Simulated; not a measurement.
The numbers below are computed, except where a source is named.
Q: Valence configurations of neutral bohrium (all share [Rn]). Code: a radial shooting solver on a logarithmic mesh with Libxc functionals. Model: scalar-relativistic Kohn-Sham, SCAN, spin-polarised, spherical densities, finite nucleus; open shells are filled with parallel spins first (spin-orbit coupling, left out, can overturn this in heavy ions); meta-GGA in the generalised Kohn-Sham scheme; Fermi nuclear charge, rms radius 5.97 fm (estimated from 0.836 A^(1/3) + 0.57 fm). Order these by energy: 5f12 6d6 7s1 7p2; 5f12 6d8 7s1; 5f13 6d5 7s2 7p1; 5f12 6d7 7s1 7p1; 5f14 6d6 7s1; 5f14 6d5 7p2; 5f14 6d5 7s2; 5f12 6d7 7s2; 5f13 6d6 7s2; 5f14 6d4 7s2 7p1.

A: From the lowest, in eV above it: 5f14 6d5 7s2 0.000; 5f14 6d6 7s1 3.012; 5f14 6d4 7s2 7p1 4.676; 5f14 6d5 7p2 11.291; 5f13 6d6 7s2 34.919; 5f13 6d5 7s2 7p1 38.114; 5f12 6d7 7s2 73.729; 5f12 6d8 7s1 75.902; 5f12 6d7 7s1 7p1 79.520; 5f12 6d6 7s1 7p2 83.942. NIST lists [Rn] 5f14 6d5 7s2 as the ground configuration; this level of theory agrees among the configurations tried. The energies are those of spherical high-spin densities, not of single terms.

Timing: 10 timed runs behind this took 0.42 to 1.8 s of wall time each (median 0.44 s), on one thread (processor not recorded).
